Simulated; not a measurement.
Compare A (`C[SiH2]C1=C(F)C1`) with its isomer B (`CC(F)=C=C[SiH3]`).

Isolated molecules relaxed with PBE0-D4/def2-TZVP; ΔE leaves out vibrations. CBS: MP2 limit from def2 TZ/QZ plus the TZ coupled-cluster correction, frozen cores. DFT in def2-TZVPP. B3LYP here is the variant with VWN-RPA as its local correlation; programs differ in this. Each species was taken in one conformer, which may not be the lowest.

(1) Which isomer does CCSD(T)/CBS put lower? Give the gap. (Best estimate.)

(2) Give E(B) − E(A) in kcal/mol with PBE-D4, r2SCAN-D4, ωB97M-V, PBE0-D4, CCSD(T)/def2-TZVPP, B3LYP, B2PLYP. (Best estimate.)

Largest T1 diagnostic: 0.012.

## Answers

(1) Computed: B, by 10.5 kcal/mol.

(2) The calculation gave: PBE-D4 -9.7, r2SCAN-D4 -10.3, ωB97M-V -9.8, PBE0-D4 -8.3, CCSD(T)/def2-TZVPP -10.8, B3LYP -13.7, B2PLYP -11.7. None reverses the order clearly.

From PBE to PBE0 (25 % exact exchange), in def2-TZVPP and without D4, E(B) − E(A) moves by +1.4 kcal/mol. In def2-TZVPP, CCSD(T) changes the Hartree–Fock value by +3.6 kcal/mol (the triples alone add +0.1 kcal/mol) and MP2 changes it by +7.4 kcal/mol.

Wall-clock times of runs on species here (13 atoms): PBE-D4/def2-TZVPP single point (2 runs), 2.2 to 3.4 s each; CCSD(T)/def2-TZVPP single point (2 runs), 7.3 to 17 min each. They ran on 4 threads of Arm Neoverse V2 or Intel Xeon Platinum 8488C. The hosts were shared with other jobs. The program was a development build.
